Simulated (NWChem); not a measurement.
# AlH3OF2; SMILES of its parts O.[F][AlH][F]

```xyz
7

Al    -0.2427    -0.5030     0.0000
H     -0.4883    -2.0647     0.0000
F     -0.4736     0.3828    -1.4288
F     -0.4736     0.3828     1.4288
O      1.7205    -0.0725     0.0000
H      1.7947     0.5188    -0.7815
H      1.7947     0.5188     0.7815
```
Atoms are numbered in this order, from 1.

All runs: NWChem. Pople sets run with spherical d functions. Structure relaxed at the PBE-D3(BJ)/def2-SVP level. B3LYP is NWChem's, with the RPA form of VWN correlation. Atomic charges in e: unrestrained fits to the electrostatic potential beside Mulliken populations; buried atoms are poorly determined by the fit.

For level Hartree-Fock/6-31G*:

```yaml
ESP Al1: 1.19
Mulliken Al1: 1.30
Mulliken F3: -0.63
Mulliken F4: -0.63
ESP O5: -0.74
Mulliken O5: -0.92
```

Question: What are these values for level B3LYP/def2-SVP?

Answer: The ESP Al1 comes out as 1.06 and the Mulliken Al1 comes out as 0.87. The Mulliken F3 is -0.43 and the Mulliken F4 comes out as -0.43. The ESP O5 is -0.64 and the Mulliken O5 is -0.22.
